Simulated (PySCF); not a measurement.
**Computed properties of Al(H)2(Cl)(SH2) (AlClH₄S), SMILES S.[AlH2][Cl] (of its parts, which are bonded in the computed structure), neutral, multiplicity 1**

Al(H)2(Cl)(SH2) (AlClH4S), SMILES S.[AlH2][Cl] (of its parts, which are bonded in the computed structure), neutral, multiplicity 1. Geometry: B3LYP-D3(BJ)/def2-TZVP. The values are those of a single conformer. All values are computed for the isolated molecule unless a solvent is named; none is compared with measurement here.

**Structure.** The optimised structure has Cs symmetry. All 15 harmonic modes at B3LYP-D3(BJ)/def2-TZVP (PySCF) are real, so it is a minimum.

**Vibrations.** The strongest infrared lines (harmonic, unscaled, degenerate partners summed) lie at 668 cm⁻¹ (418 km/mol, H 93 %), 1941 cm⁻¹ (254 km/mol, H 95 %), 770 cm⁻¹ (252 km/mol, H 94 %). The softest mode is at 110 cm⁻¹ and the zero-point energy is 20.9 kcal/mol.

**Electronic structure.** B3LYP/def2-TZVPD (PySCF) places the frontier levels at -7.77 and -1.11 eV, a gap of 6.66 eV, and gives a dipole moment of 3.79 D and a mean polarisability of 67.9 bohr³.

**Excitations.** TDA-B3LYP/def2-SVPD (PySCF) has S1 at 5.98 eV (207 nm, f = 0.001, dark); the most intense of the 10 singlets computed lies at 6.50 eV (f = 0.06). T1 (TDA) is at 5.85 eV, 0.13 eV under S1. No vertical singlet excitation falls in the visible range (under 3.1 eV).

**NMR.** GIAO shifts at HF/pcSseg-2 (PySCF) (non-relativistic, atoms alike by connectivity averaged): ¹H from 3.1 to 4.4 ppm against TMS. Without spin–orbit terms, shifts of atoms bonded to Cl or Br come out too high.
